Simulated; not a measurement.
The numbers below are computed, except where a source is named.
Species: the cobalt ion Co+. Configuration: [Ar] 3d7 4f1 (not the ground configuration). Code: a radial shooting solver on a logarithmic mesh with Libxc functionals. Model: Dirac Kohn-Sham, revPBE, spin-unpolarised, spherical densities, finite nucleus; open shells fill j = l - 1/2 first; Fermi nuclear charge, rms radius 3.7875 fm.

Unscreened Slater integrals over Kohn-Sham orbitals (hartree). Large and small components are both included. Empty in this configuration: 4s1/2.

integral              value
F0(4f5/2,4f5/2)     0.10270
F2(4f5/2,4f5/2)    0.058535
F4(4f5/2,4f5/2)    0.039494
F0(4f5/2,3d5/2)     0.12693
F2(4f5/2,3d5/2)   0.0042159
F4(4f5/2,3d5/2)  0.00063723
G1(4f5/2,3d5/2)  0.00040639
G3(4f5/2,3d5/2)  0.00022726
G5(4f5/2,3d5/2)  0.00015433
F0(4f5/2,3d3/2)     0.12693
F2(4f5/2,3d3/2)   0.0041726
G1(4f5/2,3d3/2)  0.00039671
G3(4f5/2,3d3/2)  0.00022180
F0(4f5/2,3p3/2)     0.12694
F2(4f5/2,3p3/2)   0.0024905
G2(4f5/2,3p3/2)  4.4072e-05
G4(4f5/2,3p3/2)  2.8001e-05
F0(4f5/2,4s1/2)     0.12659
G3(4f5/2,4s1/2)   0.0038287
F0(3d5/2,3d5/2)     0.91109
F2(3d5/2,3d5/2)     0.41525
F4(3d5/2,3d5/2)     0.25714
F0(3d5/2,3d3/2)     0.91343
F2(3d5/2,3d3/2)     0.41634
G2(3d5/2,3d3/2)     0.41599
G4(3d5/2,3d3/2)     0.25762
F0(3d5/2,3p3/2)     0.99530
F2(3d5/2,3p3/2)     0.46534
G1(3d5/2,3p3/2)     0.57667
G3(3d5/2,3p3/2)     0.34800
F0(3d5/2,4s1/2)     0.45938
G2(3d5/2,4s1/2)    0.059701
F0(3d3/2,3d3/2)     0.91579
F2(3d3/2,3d3/2)     0.41744
F0(3d3/2,3p3/2)     0.99810
F2(3d3/2,3p3/2)     0.46677
G1(3d3/2,3p3/2)     0.57819
G3(3d3/2,3p3/2)     0.34898
F0(3d3/2,4s1/2)     0.45968
G2(3d3/2,4s1/2)    0.059096
F0(3p3/2,3p3/2)      1.1033
F2(3p3/2,3p3/2)     0.55101
F0(3p3/2,4s1/2)     0.47069
G1(3p3/2,4s1/2)    0.030011
F0(4s1/2,4s1/2)     0.36678

The run behind this took 0.16 s of wall time on one thread (processor not recorded).
